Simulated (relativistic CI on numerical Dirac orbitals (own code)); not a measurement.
# Cf3+: what numerical and physical settings do to a radial Dirac CI calculation

Reference input:

```
atom Cf  Z=98  charge=3  electrons=95
nucleus A=251  rms_radius_fm=5.8435
hamiltonian dirac-coulomb  breit=on  qed=on  c_scale=1
orbitals kli  potential=per-configuration
slater_scale 1
correlation none
mixing on
grid step=0.0125 r_max=64.9
scf mixing=0.4 start=green max_iterations=150 tolerance=2e-08 node_fill=0.05
configurations
  [Rn] 5f9
end
```

Computed lowest total energy -32976.83704 Ha, first excitation 7547.1 cm⁻¹, 13 SCF steps. Runs with settings changed; * marks those that are bad on purpose (the QED terms keep the true α when c is scaled):

```tsv
Changed	Outcome	Lowest level	ΔE (Ha)	First excitation (cm⁻¹)	SCF steps	Message
end of the grid at 32.45 bohr	converged	5f⁹ ⁶H°15/2	-7.28e-11	7547.1	13	
SCF tolerance 1e-06, speed of light × 0.8	converged	5f⁹ ⁶H°15/2	-3240	7957.1	13	
iteration limit 20	converged	5f⁹ ⁶H°15/2	0	7547.1	13	
nuclear radius 5.2591 fm, node fill of the KLI weights 0.01, grid step 0.04	converged	5f⁹ ⁶H°15/2	-4.39	7415.0	13	
grid step 0.15 *	converged	5f⁹ ⁶H°15/2	0.521	7381.9	13	orbitals of one symmetry overlap by 4.9e-04
configuration list: no such shell *	refused				0	configuration [Xe] 4f14 5d10 5f9 6s2 2d6: l must be smaller than n
```

With so few configurations and no correlation, terms lie too far apart (by 10 to 50 % near neutrality), their order can be wrong, and levels of other configurations are missing.
